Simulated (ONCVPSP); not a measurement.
## LDA (Perdew-Wang 92) ONCV dataset for astatine (At), fully relativistic all-electron reference.

```json
{
 "Element": "At (Z = 85)",
 "Generator": "ONCVPSP 4.0.1",
 "Type": "optimised norm-conserving Vanderbilt (ONCV)",
 "Functional": "LDA (Perdew-Wang 92)",
 "Relativity": "fully relativistic",
 "Frozen core": "[Xe] 4f14",
 "Valence charge": "17",
 "Reference configuration": "5d10 6s2 6p2 (charge +3)",
 "Partial waves": "6s: rc 1.65 bohr, ncon 3, nbas 6, qcut 3.9 1/bohr, 2 projectors, debl 3.3 Ha; 6p: rc 1.70 bohr, ncon 4, nbas 8, qcut 4.2 1/bohr, 1 projector; 5d: rc 1.10 bohr, ncon 4, nbas 8, qcut 9.8 1/bohr, 2 projectors, debl 2.9 Ha",
 "Local potential": "polynomial inside 0.95 bohr (lpopt 5, dvloc0 2 Ha)",
 "Core correction": "Teter function fitted to the true core (icmod 2), fcfact 0.35"
}
```

Open shells are filled in proportion to 2j + 1.

All-electron outer shells of the reference configuration (LDA (PZ), scalar-relativistic, ld1.x):

| shell | level (eV) | outermost node (bohr) | outermost maximum (bohr) |
| --- | --- | --- | --- |
| 5s | -217.08 | 0.43 | 0.74 |
| 5p | -147.19 | 0.46 | 0.81 |
| 5d | -69.77 | 0.49 | 0.96 |
| 6s | -47.71 | 0.93 | 1.68 |
| 6p | -32.67 | 1.06 | 2.03 |

Problem. Does this generation succeed?

Solution. No. ONCVPSP 4.0.1 stopped with "ERROR pspot: first pseudo wave function has node, program will stop": the optimised pseudo-wave of the first projector has a node, so the radial equation cannot be inverted for a potential. It happened in the s channel.

The ONCVPSP run behind this lasted 0.35 s of wall time on one thread (processor not recorded).
